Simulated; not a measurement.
F V, 5 electrons, occupied as [He] 2s2 2p1. Method: scalar-relativistic Kohn-Sham, Wu-Cohen GGA, spin-polarised, spherical densities, finite nucleus; open shells are filled with parallel spins first; Fermi nuclear charge, rms radius 2.8976 fm; computed with a radial shooting solver on a logarithmic mesh with Libxc functionals.

Local quantities along the radius. ELF = 1/(1 + alpha^2) is the electron localisation function; alpha = (tau - tau_W)/tau_unif compares the Pauli kinetic energy density with that of the uniform gas (summed over spins); s = |grad rho|/(2 (3 pi^2)^(1/3) rho^(4/3)) is the reduced gradient; 4 pi r^2 rho is in e/bohr; -r V(r) is the screened charge that the Kohn-Sham potential of spin up presents (atomic units). tau is taken from the large components.

r (bohr),ELF,alpha,s,4 pi r^2 rho,-r V(r)
0.006963,1.000,0.001585,0.4057,0.2507,8.924
0.007851,1.000,0.001617,0.4064,0.3134,8.910
0.008781,1.000,0.001653,0.4074,0.3854,8.896
0.009822,1.000,0.001694,0.4088,0.4730,8.880
0.01099,1.000,0.001742,0.4106,0.5791,8.862
0.01229,1.000,0.001798,0.4129,0.7074,8.842
0.01374,1.000,0.001863,0.4157,0.8616,8.820
0.0155,1.000,0.001947,0.4193,1.061,8.793
0.01733,1.000,0.002039,0.4232,1.283,8.764
0.01939,1.000,0.002148,0.4278,1.546,8.733
0.02169,1.000,0.002278,0.4331,1.855,8.697
0.02426,1.000,0.002435,0.4392,2.215,8.657
0.02713,1.000,0.002624,0.4462,2.630,8.613
0.03059,1.000,0.002874,0.4549,3.140,8.560
0.03421,1.000,0.003165,0.4643,3.679,8.505
0.03827,1.000,0.003527,0.4751,4.277,8.444
0.0428,1.000,0.003987,0.4876,4.930,8.377
0.04788,1.000,0.004578,0.5019,5.629,8.303
0.05355,1.000,0.005351,0.5184,6.358,8.222
0.06038,1.000,0.006465,0.5391,7.149,8.127
0.06753,1.000,0.007895,0.5617,7.866,8.030
0.07554,1.000,0.009888,0.5880,8.527,7.927
0.08449,1.000,0.01274,0.6190,9.090,7.816
0.0945,1.000,0.01692,0.6554,9.513,7.698
0.1066,0.999,0.02385,0.7018,9.761,7.565
0.1192,0.999,0.03416,0.7536,9.762,7.435
0.1333,0.997,0.05100,0.8154,9.516,7.300
0.1491,0.994,0.07959,0.8888,9.020,7.160
0.1668,0.983,0.1301,0.9756,8.293,7.017
0.1865,0.953,0.2225,1.076,7.382,6.870
0.2103,0.854,0.4134,1.194,6.286,6.707
0.2352,0.636,0.7559,1.299,5.251,6.550
0.2631,0.349,1.366,1.367,4.308,6.389
0.2943,0.160,2.289,1.337,3.549,6.226
0.3292,0.087,3.232,1.155,3.043,6.065
0.3682,0.076,3.497,0.8470,2.817,5.893
0.4151,0.118,2.737,0.5335,2.862,5.745
0.4643,0.250,1.731,0.3796,3.099,5.648
0.5194,0.497,1.006,0.3594,3.420,5.535
0.5809,0.730,0.6076,0.4211,3.705,5.415
0.6498,0.856,0.4108,0.5252,3.848,5.291
0.7326,0.910,0.3138,0.6656,3.764,5.157
0.8195,0.929,0.2770,0.8236,3.447,5.036
0.9166,0.932,0.2705,1.018,2.937,4.925
1.025,0.924,0.2876,1.268,2.314,4.824
1.147,0.901,0.3308,1.603,1.673,4.719
1.283,0.856,0.4110,2.064,1.102,4.583
1.446,0.758,0.5656,2.770,0.6306,4.450
1.617,0.592,0.8295,3.754,0.3353,4.419
1.809,0.361,1.330,5.286,0.1584,4.420
2.024,0.153,2.354,7.774,0.06540,4.373
2.263,0.044,4.643,11.99,0.02324,4.294
2.532,0.009,10.30,19.49,0.006992,4.212
2.854,0.001,27.92,34.99,0.001574,4.138
3.193,0.000,81.76,64.64,0.0003172,4.085

On this mesh the ELF has minima near r = 0.37 bohr, which separate the shells, and maxima near 0.92 (0.93).

The run behind this needed 0.11 s on one thread (processor not recorded).
